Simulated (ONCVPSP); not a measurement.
# Logarithmic derivatives: indium, ONCV

ONCVPSP 4.0.1 input, shortened (lines: element, Z, core and valence counts, functional; n l f; lmax; l rc ep ncon nbas qcut; lloc lpopt rc5 dvloc0; l nproj debl; icmod fcfact rcfact), PBE, scalar-relativistic:

```
  In 49.00    8    3        4      upf
    1    0    2.00
    2    0    2.00
    2    1    6.00
    3    0    2.00
    3    1    6.00
    3    2   10.00
    4    0    2.00
    4    1    6.00
    4    2   10.00
    5    0    2.00
    5    1    1.00
    2
    0    2.35    0.00    5    9    3.00
    1    2.50    0.00    4    8    3.90
    2    1.20    0.00    4    9    7.10
    2    5    1.20    0.00
    0    2    1.60
    1    2    3.50
    2    0    3.10
    1    0.60    0.00
```

The phase is arctan(r·R′/R) of the radial function R(r), unwrapped; energies in Ha, scanned from -2 to 5 Ha. A pole is an energy at which the radial function vanishes at the test radius. The pseudo phase is shifted by a multiple of π to meet the all-electron one at the reference energy, and phase errors are pseudo minus all-electron; the curves can meet again beyond the range given. Levels narrower than the energy grid can be missing from the lists of poles.

```csv
channel,radius (bohr),reference energy (Ha),"poles, all-electron","poles, pseudo",unbroken range about the reference energy with phases within 0.05 rad,phase error 1 Ha above the reference energy (rad)
s,2.39,-0.30,0.87,"0.87, 4.29",below 2.6,-0.000
p,2.54,-0.09,1.25,"1.21, 2.11",below 1.9,-0.005
d,1.22,-0.68,2.07,2.21,the whole range,+0.003
```

Note: ghosts flagged at negative energy: s at -146.4 eV; GHOST(+) flagged for p at 56.7 eV. A true bound ghost makes a file unfit for plane-wave use.

Phases in the d channel:

```
E (Ha)  all-electron  pseudo
 -1.98        -0.075  -0.061
 -1.80        -0.261  -0.250
 -1.62        -0.441  -0.433
 -1.44        -0.606  -0.601
 -1.26        -0.750  -0.748
 -1.08        -0.873  -0.872
 -0.90        -0.976  -0.975
 -0.72        -1.062  -1.062
 -0.54        -1.134  -1.134
 -0.36        -1.195  -1.195
 -0.18        -1.248  -1.247
  0.00        -1.293  -1.291
  0.18        -1.332  -1.330
  0.36        -1.366  -1.364
  0.54        -1.397  -1.394
  0.72        -1.425  -1.420
  0.90        -1.449  -1.444
  1.08        -1.472  -1.466
  1.26        -1.493  -1.486
  1.44        -1.512  -1.505
  1.62        -1.530  -1.522
  1.80        -1.547  -1.538
  1.98        -1.563  -1.553
  2.16        -1.578  -1.567
  2.34        -1.593  -1.581
  2.52        -1.607  -1.594
  2.70        -1.621  -1.606
  2.88        -1.635  -1.619
  3.06        -1.648  -1.631
  3.24        -1.661  -1.642
  3.42        -1.675  -1.654
  3.60        -1.688  -1.665
  3.78        -1.702  -1.677
  3.96        -1.716  -1.688
  4.14        -1.730  -1.700
  4.32        -1.744  -1.712
  4.50        -1.760  -1.724
  4.68        -1.776  -1.736
  4.86        -1.793  -1.749
```

The ONCVPSP run behind this took 2.5 s of wall time on one thread (processor not recorded).
